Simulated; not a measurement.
## Nudged elastic band run: FHInS, charge -1

Input:

```yaml
crystal:
  periodic: [false, false, false]
  atoms:
    - { symbol: F, position_ang: [-1.676065, -0.017021, 0.87543] }
    - { symbol: In, position_ang: [0.09866, 0.04628, -0.093114] }
    - { symbol: S, position_ang: [1.765181, -1.42419, 0.401757] }
    - { symbol: H, position_ang: [-0.187777, 1.39492, -1.184082] }
total_charge: -1
basis:
  gaussian: { orbitals: def2-SVP }
hamiltonian:
  xc: pbe0
  dispersion: d4
neb:
  order_check: false
  images: 5
  f_tol: 0.05
  max_iterations: 60
  final_atoms:
    - { symbol: F, position_ang: [-1.74458545, -0.65336927, 1.49125245] }
    - { symbol: In, position_ang: [-1.11515266, 0.61970587, 0.01626877] }
    - { symbol: S, position_ang: [1.3034159, -0.43892054, -0.27027214] }
    - { symbol: H, position_ang: [1.55632121, 0.47257294, -1.23725808] }
  initial_path:
    images:
      - { positions_ang: [[-1.676065, -0.017021, 0.87543], [0.09866, 0.04628, -0.093114], [1.765181, -1.42419, 0.401757], [-0.187777, 1.39492, -1.184082]] }
      - { positions_ang: [[-1.78140787, -0.08153341, 0.98851514], [-0.09248136, 0.14765104, -0.08746161], [1.69945378, -1.18518762, 0.21586842], [0.17443445, 1.11905899, -1.11693095]] }
      - { positions_ang: [[-1.88675073, -0.14604581, 1.10160028], [-0.28362272, 0.24902208, -0.08180923], [1.63372655, -0.94618524, 0.02997984], [0.5366459, 0.84319797, -1.04977989]] }
      - { positions_ang: [[-1.9920936, -0.21055822, 1.21468542], [-0.47476408, 0.35039313, -0.07615684], [1.56799933, -0.70718286, -0.15590875], [0.89885735, 0.56733696, -0.98262884]] }
      - { positions_ang: [[-1.90959089, -0.3581619, 1.30687443], [-0.68822694, 0.44016404, -0.0453483], [1.47980486, -0.61776209, -0.19402988], [1.11801197, 0.53574895, -1.06750525]] }
      - { positions_ang: [[-1.82708817, -0.50576559, 1.39906344], [-0.9016898, 0.52993496, -0.01453976], [1.39161038, -0.52834132, -0.23215101], [1.33716659, 0.50416095, -1.15238167]] }
      - { positions_ang: [[-1.74458545, -0.65336927, 1.49125245], [-1.11515266, 0.61970587, 0.01626877], [1.3034159, -0.43892054, -0.27027214], [1.55632121, 0.47257294, -1.23725808]] }
```

Command:

```bash
$ dft run input.yaml --threads 1 --pin off --max-ram 2048MiB --backend cpu --events-out ev --progress --plain --runs-dir out
```

Output, in part (warnings, iteration lines, the closing report on the highest movable image, with atoms numbered from 0):

```
NEB end point (image 0): max|allowed force component| = 1.533e-2 eV/Å (the criterion of neb.relax_end_points is 1.000e-2)
NEB end point (image 6): max|allowed force component| = 1.872e-2 eV/Å (the criterion of neb.relax_end_points is 1.000e-2)
NEB iter   1: max|band force component| = 5.329e0 eV/Å  barrier→ = 2.6965 eV  barrier← = 3.3183 eV  Δτ_max = 0.1998 Å  (175 SCF iters)
NEB iter   2: max|band force component| = 1.433e0 eV/Å  barrier→ = 2.0688 eV  barrier← = 2.6907 eV  Δτ_max = 0.1403 Å  (158 SCF iters)
NEB iter   3: max|band force component| = 8.262e-1 eV/Å  barrier→ = 2.0100 eV  barrier← = 2.6318 eV  Δτ_max = 0.0490 Å  (157 SCF iters)
NEB iter   4: max|band force component| = 4.911e-1 eV/Å  barrier→ = 1.9712 eV  barrier← = 2.5931 eV  CI = image 3  Δτ_max = 0.0575 Å  (151 SCF iters)
NEB iter   5: max|band force component| = 1.347e-1 eV/Å  barrier→ = 1.9975 eV  barrier← = 2.6194 eV  CI = image 3  Δτ_max = 0.0113 Å  (159 SCF iters)
NEB iter   6: max|band force component| = 4.231e-2 eV/Å  barrier→ = 1.9973 eV  barrier← = 2.6192 eV  CI = image 3  Δτ_max = 0.0000 Å  (261 SCF iters)
Total energy: -18731.23810826 eV, -688.3603039892 hartree
Atom 0 at    -1.954197    -0.221563     1.206108 Å, force    -0.002569    -0.003414     0.004456 eV/Å
Atom 1 at    -0.467727     0.311993    -0.046186 Å, force     0.040664     0.002863    -0.023508 eV/Å
Atom 2 at     1.599940    -0.894017    -0.000803 Å, force    -0.021455     0.017068    -0.004649 eV/Å
Atom 3 at     0.821983     0.803576    -1.159128 Å, force    -0.016641    -0.016516     0.023701 eV/Å
Dipole moment:    -0.468553     0.478794    -0.198813 e Å
```

The forces met the threshold. Neighbouring images differ by up to 1.3 eV, so the band resolves the path poorly. A vibrational analysis at the climbing image gives one clearly imaginary mode, 1069i cm⁻¹: a first-order saddle point. The orbitals stay closed-shell, which can raise the energy where a bond breaks towards radicals; this wasn't checked here. Limits of this set-up: an anion without diffuse functions, the dipole of an ion depends on the origin.

Final band (atoms are numbered from 1 in the order of the input):

```tsv
image	path coordinate (Å)	energy (eV)	In2–H4 (Å)	S3–H4 (Å)
0	0.00	0.00	1.76	3.78
1	0.54	0.31	1.75	3.34
2	1.07	1.20	1.73	2.79
3	1.61	2.00	1.77	2.20
4	2.09	0.80	1.95	1.64
5	2.57	-0.46	2.44	1.36
6	3.05	-0.62	2.95	1.35
```

Time of the run: 78 s on 1 thread of Arm Neoverse V1 (shared host), peak memory 0.13 GiB.
